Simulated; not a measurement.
Kinetic energies: the exact non-interacting value of the Kohn-Sham orbitals and orbital-free approximations, in hartree. Species: Ag [Kr] 4d10 5s1; Am [Rn] 5f7 7s2; Cm3+ [Rn] 5f7; Au [Xe] 4f14 5d10 6s1; Sn3+ [Kr] 4d10 5s1. All-electron calculation, non-relativistic Kohn-Sham, PBE, spin-polarised, spherical densities, point nucleus. Program: a radial shooting solver on a logarithmic mesh with Libxc functionals. Every spin shell is full or empty, so the densities are truly spherical. Functionals are evaluated on that one density, not self-consistently.

functional	Ag	Am	Cm3+	Au	Sn3+
exact	5197.38	27694.9	28390.5	17864.8	6020.70
Thomas-Fermi	4917.5	26490	27159	17035	5702.3
von Weizsacker	2204.0	9252.5	9452.7	6351.9	2503.2
TF + vW	7121.5	35742	36612	23387	8205.5
TF + vW/9	5162.4	27518	28209	17741	5980.5
APBEK	5204.3	27712	28408	17871	6028.5
Thakkar	5169.2	27470	28160	17725	5986.8
Pearson	5149.0	27480	28172	17713	5965.7
Ernzerhof	5177.3	27570	28263	17778	5997.3

Time and hardware: 5 timed runs behind this took 0.19 to 0.31 s of wall time each (median 0.28 s), on one thread (processor not recorded).
